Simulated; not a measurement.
Ligand exchange: C3H8Sn + GeHF3 → C2H5FSn + GeH(CH3)F2

Gas-phase species: C3H8Sn `C=[CH][SnH2][CH3]`, singlet; GeHF3 `[F][GeH]([F])[F]`, singlet; C2H5FSn `C=[CH][SnH2][F]`, singlet; GeH(CH3)F2, singlet. The partners trade CH3 for F: Sn–CH3 and Ge–F bonds give way to Sn–F and Ge–CH3.

Shapes, held fixed at every level: PBE0-D4/def2-TZVP. Flexible molecules stand in one conformer, not always the lowest. Programs: an electronic-structure code. The zero-point and thermal change to 298 K, harmonic and unscaled (PBE0-D4/def2-TZVP), is +0.5 kJ/mol.

| level | kind | ΔH(298 K) (kJ/mol) | less CCSD(T)/def2-TZVPP |
| --- | --- | --- | --- |
| HF/def2-TZVPP | Hartree–Fock | -15.7 | -10.7 |
| PBE-D4/def2-TZVPP | GGA | -19.2 | -14.2 |
| BHLYP-D4/def2-TZVPP | global hybrid | -17.0 | -12.0 |
| PBE0-D4/def2-TZVPP | global hybrid | -16.0 | -11.0 |
| r2SCAN0-D4/def2-TZVPP | global hybrid | -14.2 | -9.2 |
| wB97X-V/def2-TZVPP | range-separated hybrid | -17.8 | -12.8 |
| CCSD(T)/def2-SVP | coupled cluster or CI | -7.1 | -2.1 |
| CCSD(T)/def2-TZVPP | coupled cluster or CI | -5.0 | 0.0 |

The highest level, CCSD(T)/def2-TZVPP, gives ΔH(298 K) = -5.0 kJ/mol; the levels span -19.2 to -5.0. The column of differences is taken from that level and isn't an error. No measured value is set beside it here. For atoms past krypton def2 sets carry core potentials with scalar relativity. Relativity is left out for Ge. Outer-core shells of Ge, Sn are correlated, in sets that cover them unevenly.

Run times: 32 timed runs behind this (inputs of 5 to 12 atoms) took 0.7 s to 1.9 min of wall time each (median 3 s), on 2 to 4 threads of various AMD EPYC and Intel Xeon processors (where recorded), plus one NVIDIA H100 GPU for one of the runs. Some hosts and some GPUs were shared with other jobs. The program was a development build.
